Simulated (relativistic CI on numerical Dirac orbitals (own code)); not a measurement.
Level scheme of Bk96+

Method of calculation: Dirac equation for one electron, model QED (radiative potential, 1s self-energy scaled to tabulated hydrogen-like ionisation energies) (own radial code, finite nucleus).

CI space: 1s, 2s, 2p, 3s, 3p, 3d, 4s, 4p, 4d, 4f, 5s, 5p, 5d, 5f, 5g, 6s, 6p, 6d. Levels of other configurations are missing.

The lowest level is 1s ²S1/2, with 100 % of that term; Hund's rules for 1s give ²S with J = 1/2, in agreement.

| No. | Configuration | Term | J | E (eV) | % | Landé g | Lifetime (s) |
| --- | --- | --- | --- | --- | --- | --- | --- |
| 1 | 1s | ²S | 1/2 | 0 | 100 | 1.614 |  |
| 2 | 2p | ²P° | 1/2 | 110423 | 100 | 0.564 | 1.71e-17 |
| 3 | 2s | ²S | 1/2 | 110528 | 100 | 1.901 |  |
| 4 | 2p | ²P° | 3/2 | 116338 | 100 | 1.265 | 2.08e-17 |
| 5 | 3p | ²P° | 1/2 | 132776 | 100 | 0.623 | 6.40e-17 |
| 6 | 3s | ²S | 1/2 | 132807 | 100 | 1.959 | 6.55e-16 |
| 7 | 3d | ²D | 3/2 | 134537 | 100 | 0.769 | 1.38e-16 |
| 8 | 3p | ²P° | 3/2 | 134541 | 100 | 1.303 | 6.52e-17 |
| 9 | 3d | ²D | 5/2 | 134972 | 100 | 1.171 | 1.67e-16 |
| 10 | 4p | ²P° | 1/2 | 140330 | 100 | 0.642 | 1.57e-16 |
| 11 | 4s | ²S | 1/2 | 140342 | 100 | 1.979 | 1.05e-15 |
| 12 | 4d | ²D | 3/2 | 141062 | 100 | 0.782 | 3.09e-16 |
| 13 | 4p | ²P° | 3/2 | 141063 | 100 | 1.317 | 1.50e-16 |
| 14 | 4f | ²F° | 5/2 | 141247 | 100 | 0.840 | 7.42e-16 |
| 15 | 4d | ²D | 5/2 | 141247 | 100 | 1.184 | 3.79e-16 |
| 16 | 4f | ²F° | 7/2 | 141334 | 100 | 1.127 | 7.91e-16 |
| 17 | 5p | ²P° | 1/2 | 143716 | 100 | 0.651 | 3.13e-16 |
| 18 | 5s | ²S | 1/2 | 143723 | 100 | 1.987 | 1.74e-15 |
| 19 | 5d | ²D | 3/2 | 144086 | 100 | 0.788 | 5.86e-16 |
| 20 | 5p | ²P° | 3/2 | 144087 | 100 | 1.323 | 2.88e-16 |
| 21 | 5f | ²F° | 5/2 | 144181 | 100 | 0.846 | 1.41e-15 |
| 22 | 5d | ²D | 5/2 | 144181 | 100 | 1.190 | 7.22e-16 |
| 23 | 5g | ²G | 7/2 | 144225 | 100 | 0.878 | 2.52e-15 |
| 24 | 5f | ²F° | 7/2 | 144225 | 100 | 1.133 | 1.51e-15 |
| 25 | 5g | ²G | 9/2 | 144252 | 100 | 1.101 | 2.59e-15 |
| 26 | 6p | ²P° | 1/2 | 145513 | 100 | 0.656 | 5.48e-16 |
| 27 | 6s | ²S | 1/2 | 145516 | 100 | 1.992 | 2.77e-15 |
| 28 | 6d | ²D | 3/2 | 145724 | 100 | 0.792 | 9.97e-16 |
| 29 | 6p | ²P° | 3/2 | 145724 | 100 | 1.326 | 4.95e-16 |
| 30 | 6d | ²D | 5/2 | 145779 | 100 | 1.193 | 1.23e-15 |

Energies count from the lowest computed level; ° marks odd parity; lifetimes are radiative, by E1, M1, E2, M2 decay to levels of this space only; some are left blank where a channel outside the calculation adds to the decay or the decay crosses a small, uncertain gap.

Cost: a run of the calculation behind this took 1.4 s (wall time) on one thread (processor not recorded).
